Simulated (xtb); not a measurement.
xtb input:

```bash
xtb mol.xyz --gfn 1 --sp --chrg -2 --uhf 0
```
mol.xyz:
```
2

C     -0.00000000    -0.00000000    -0.63472800
C      0.00000000     0.00000000     0.63472800
```

**Question.** Which total energy does the run end on?

**Answer.** -4.05109 Eh (GFN1-xTB).
